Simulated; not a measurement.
Spin gap between two states, R1 and P1; the higher of the two is an excited state, each structure at its B3LYP-D3(BJ)/def2-TZVP stationary point, reached from a drawn start (curvature not checked).
R1, S2 (SMILES S=S) (charge 0, multiplicity 3):
```xyz
2

S      0.00000     0.00000    -0.95179
S      0.00000     0.00000     0.95179
```
P1, S2 (SMILES S=S) (charge 0, multiplicity 1):
```xyz
2

S      0.000     0.000    -0.953
S      0.000     0.000     0.953
```

P less R. No zero-point or thermal terms; singlets are restricted closed shells; open shells are unrestricted; no spin–orbit coupling. The lowest singlet of S2 has two electrons in two degenerate π* orbitals and needs two determinants. The single closed-shell determinant used here puts both in one π* orbital and describes that state poorly, so the gaps tend to come out too large, and CCSD(T) built on it mends this only in part.

Frozen-core correlation throughout.

Run with Gaussian orbitals. Each number belongs to the level named beside it.

Total energies in hartree:

```json
[
 {"structure": "R1", "PBE/def2-TZVPP": "-796.060274", "r2SCAN/def2-TZVPP": "-796.344127", "CCSD(T)/cc-pV(Q+d)Z": "-795.494716"},
 {"structure": "P1", "PBE/def2-TZVPP": "-796.024034", "r2SCAN/def2-TZVPP": "-796.299877", "CCSD(T)/cc-pV(Q+d)Z": "-795.467176"}
]
```

Q: Work out the spin gap at each level in eV (1 hartree = 27.21139 eV), and say how far PBE/def2-TZVPP lies from CCSD(T)/cc-pV(Q+d)Z.

A: 
- PBE/def2-TZVPP: (-796.024034) − (-796.060274) = 0.036240 hartree = 0.986 eV
- r2SCAN/def2-TZVPP: (-796.299877) − (-796.344127) = 0.044250 hartree = 1.204 eV
- CCSD(T)/cc-pV(Q+d)Z: (-795.467176) − (-795.494716) = 0.027540 hartree = 0.749 eV
PBE/def2-TZVPP less CCSD(T)/cc-pV(Q+d)Z: 0.237 eV. CCSD(T)/cc-pV(Q+d)Z is the level counted from, the highest shown, and no exact or measured value.
